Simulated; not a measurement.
Reactions of C2H7ClO2Si2, SMILES `O[SiH](O)C=C[SiH2]Cl`.

Gas-phase electronic energies from the program, PBE0-D4/def2-TZVP geometries. CCSD(T)/CBS adds triple-zeta CCSD(T) − MP2 to the extrapolated MP2 energy (def2 sets, frozen cores). This one scheme is used for every species. Double bonds are as drawn, so ΔE can hold a change between cis and trans. DFT in def2-TZVPP. B3LYP here is the variant with VWN-RPA as its local correlation; programs differ in this. For Ge outer-core shells are correlated without core-valence functions, which leaves a few kJ/mol of doubt a bond. Scalar relativity is left out up to krypton. One conformer a species, not always the lowest.

```tsv
reaction	CCSD/CBS(def2) (kcal/mol)	PBE-D4 (kcal/mol)	ωB97X-V (kcal/mol)	B3LYP-D4 (kcal/mol)
`O[SiH](O)/C=C\[SiH2]Cl` + `[NH2][GeH3]` → `O[SiH](O)[NH][GeH3]` + `C=C[SiH2]Cl`	-20.1	-16.0	-18.5	-18.4
`O[SiH](O)/C=C\[SiH2]Cl` + `O[SiH](O)S[SiH3]` → `O[SiH](O)S[SiH](O)O` + `[SiH3]/C=C\[SiH2]Cl`	-0.3	-1.8	-0.5	-1.5
`O[SiH](O)/C=C\[SiH2]Cl` + `O[SiH](O)F` → `O[SiH](F)O[SiH2]Cl` + `C=C[SiH](O)O`	-29.4	-24.5	-28.1	-28.7
`O[SiH](O)/C=C\[SiH2]Cl` + `O[SiH2]F` → `O[SiH](O)O[SiH2]F` + `C=C[SiH2]Cl`	-32.7	-26.8	-30.6	-31.0
`O[SiH](O)/C=C\[SiH2]Cl` + `[SH][GeH3]` → `Cl[SiH2][S][GeH3]` + `C=C[SiH](O)O`	-15.4	-14.4	-14.2	-13.9
`O[SiH](O)/C=C\[SiH2]Cl` + `[NH2][GeH3]` → `Cl[SiH2][NH][GeH3]` + `C=C[SiH](O)O`	-18.6	-15.1	-17.3	-17.3
`O[SiH](O)/C=C\[SiH2]Cl` + `F[SiH3]` → `O[SiH](O)/C=C\[SiH2]F` + `[SiH3]Cl`	-0.6	-0.8	-0.8	-0.6
`O[SiH](O)/C=C\[SiH2]Cl` + `CC(N)=O` → `CC(=O)N[SiH2]Cl` + `C=C[SiH](O)O`	-15.4	-11.9	-14.2	-13.3
`O[SiH](O)/C=C\[SiH2]Cl` + `C=C[SiH3]` → `C=C[SiH2][SiH](O)O` + `C=C[SiH2]Cl`	4.4	1.7	4.1	4.1
`O[SiH](O)/C=C\[SiH2]Cl` + `[SiH3]N[SiH2]Cl` → `O[SiH](O)N[SiH2]Cl` + `[SiH3]/C=C\[SiH2]Cl`	-2.7	-3.1	-2.4	-2.9
```

Problem. Give the CCSD(T)/CBS values in the same order. (Best estimate.)

Solution. The program gave: -19.3, -0.8, -28.4, -31.4, -15.3, -17.9, -0.5, -15.1, 4.5, -2.8 kcal/mol.

Largest T1 diagnostic: 0.014, for `CC(N)=O`.

Wall-clock times of runs on species here (5 to 14 atoms): PBE0-D4/def2-TZVPP single point (24 runs), 0.55 to 4.2 s each on 2 to 4 threads, plus one NVIDIA H100 GPU for 7 of the runs; PBE0-D4/def2-TZVP vibrational analysis (16 runs), 7.5 s to 2.9 min each on 2 to 4 threads. They ran on various AMD EPYC and Arm Neoverse processors (where recorded). Some hosts and some GPUs were shared, so the times are rough. The program was a development build.
